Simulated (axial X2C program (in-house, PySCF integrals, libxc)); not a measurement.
# NhC: a run with one poor setting

All values were computed with an in-house relativistic program for diatomic molecules. Two-component (2c) means X2C with spin–orbit coupling and atomic mean-field two-electron Coulomb and Gaunt terms. Basis: Nh dyall-v2z [12s14p11d7f], C dyall-v2z [6s5p1d] (cores contracted in-house); Gaussian nuclei, density fitting, unrestricted open shells. Masses: Nh 286 u (mass number), C 12.000 u.

One setting of this run was spoiled on purpose, so its numbers are not properties of NhC. Level: BP86, 2c; state Ω = 1/2 (⟨Sz⟩ = 0.07, ⟨Lz⟩ = 0.43 at BP86).

```csv
R (Å),E − E(lowest point) (eV),SCF iterations
1.884,0.5859,11
1.970,0.2579,10
2.035,0.1162,10
2.100,0.0366,10
2.165,0.0014,11
2.241,0.0000,11
2.317,0.0274,11
2.414,0.0883,12
2.533,0.1804,11
2.706,0.3253,11
```

Fit: Re 2.205 Å, ωe 379.6 cm⁻¹, residual 2.1 microhartree, De 0.94 eV.

PBE0 search, energies from the determinant that was followed:

| ΔE (eV) | state | electrons beyond evenly filled partner blocks | electrons in ±ω = 1/2, 3/2, 5/2, 7/2 |
| --- | --- | --- | --- |
| 0.00 | Ω = 1/2 | ω = 1/2 | 65 34 16 4 |
| 0.03 | Ω = 1/2 | 2 × ω = -1/2, ω = 3/2 | 64 35 16 4 |
| 0.85 | Ω = 5/2 | 2 × ω = 1/2, ω = 3/2 | 64 35 16 4 |
| 0.88 | Ω = 1/2 | ω = 1/2 | 63 36 16 4 |
| 3.99 | Ω = 5/2 | ω = -1/2, 2 × ω = 3/2 | 63 36 16 4 |
| 4.43 | Ω = 7/2 | ω = 1/2, 2 × ω = 3/2 | 63 36 16 4 |
| -0.87 | Ω = 3/2 | ω = 3/2 | 64 35 16 4 |

Question: Which setting was spoiled?
A. too few iterations allowed
B. an excited determinant was followed
C. density fitting set too sparse
D. virtual space cut too low
E. integration grid too coarse

Answer: B. An excited determinant was followed: a lower determinant stands in the search.

Run times: of two timed runs behind this (inputs of 2 atoms), the shorter took 3.5 s of wall time and the longer 47 s, on one thread of Arm Neoverse V1. The hosts were shared with other jobs.
